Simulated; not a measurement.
Ga(PH3)Me3 (C3H12GaP), relaxed as a singlet with RKS PBE-D4/def2-SVP, starting from the GFN2-xTB geometry. Force threshold 0.02 eV/Å.

Another isomer (singlet) lies 0.35 eV lower at PBE0-D4/def2-TZVP; other spin states weren't run for this one.

Start:

Cartesian coordinates in Å:
```
C 1.7116 -1.2752 0.4739
C -1.7928 -1.0183 0.7319
C 0.2234 1.8418 1.1832
Ga 0.0388 -0.1213 0.6588
P -0.1249 0.4109 -2.0698
H -0.1705 -0.6313 -2.9788
H 0.8471 1.1076 -2.7659
H -1.1761 1.0966 -2.6528
H 2.1107 -1.5766 1.4471
H 2.5133 -0.7390 -0.0451
H 1.5112 -2.1948 -0.0859
H -1.9881 -1.4727 1.7078
H -1.8758 -1.8184 -0.0116
H -2.6034 -0.3066 0.5448
H -0.5914 2.4448 0.7680
H 1.1664 2.2690 0.8265
H 0.2007 1.9835 2.2680
```

(1) Estimate the energy that the relaxation releases and the steps that it takes.

(2) Does the start keep its bonding?

(3) Predict the relaxed structure.

## Answers

(1) 18.4 kJ/mol, in 5 steps; 8 s on 4 threads of Arm Neoverse V1 on a shared host. No frequencies were taken in this run, so the end may be a saddle point.

(2) By distances, no bond broke or formed. The bond that changes most is Ga4–P5, from 2.78 to 2.63 Å (atoms count from 1).

(3) 
```xyz
17

C     1.6712   -1.2430    0.4495
C    -1.7531   -0.9893    0.7037
C     0.2178    1.8018    1.1447
Ga    0.0310   -0.0941    0.5262
P    -0.1220    0.3957   -2.0565
H    -0.1778   -0.6990   -2.9799
H     0.9108    1.1254   -2.7315
H    -1.2247    1.1285   -2.6060
H     1.9340   -1.5616    1.4813
H     2.5518   -0.7034    0.0438
H     1.5175   -2.1657   -0.1469
H    -1.8819   -1.3262    1.7550
H    -1.8444   -1.8905    0.0626
H    -2.5970   -0.3067    0.4745
H    -0.6503    2.4311    0.8589
H     1.1424    2.2839    0.7661
H     0.2746    1.8131    2.2545
```
Bond lengths: 3 × C–Ga 2.00 Å; 1 × Ga–P 2.63 Å; 9 × C–H 1.11 Å; 3 × H–P 1.43 Å.
